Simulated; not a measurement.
Results at the PBE0-D4/def2-TZVP geometry: HOMO–LUMO gap (PBE/def2-TZVPP) 4.66 eV; LUMO energy (PBE0/def2-TZVPP) -0.08 eV; size of the dipole moment (PBE/def2-TZVPP) 2.18 D.

Each molecule was computed in one conformer, which needn't be the lowest.

(1) Which molecule gave them?
A. `C=C[SiH](C)O`
B. `CN(C)[SiH]([SiH3])Cl`
C. `C=C[Si](N)([SiH3])[SiH3]`
D. `C=CC[SiH3]`

## Answers

(1) B. The others give `C=C[Si](N)([SiH3])[SiH3]`: 4.48, -0.59, 1.73; `C=C[SiH](C)O`: 5.29, -0.39, 1.79; `C=CC[SiH3]`: 5.23, 0.11, 0.59.

Wall-clock times of runs on species here: PBE0-D4/def2-TZVP vibrational analysis (3 runs), 3.1 to 9.1 min each. They ran on 4 to 8 threads of Arm Neoverse N1 (where recorded). Some shared hosts; development build.
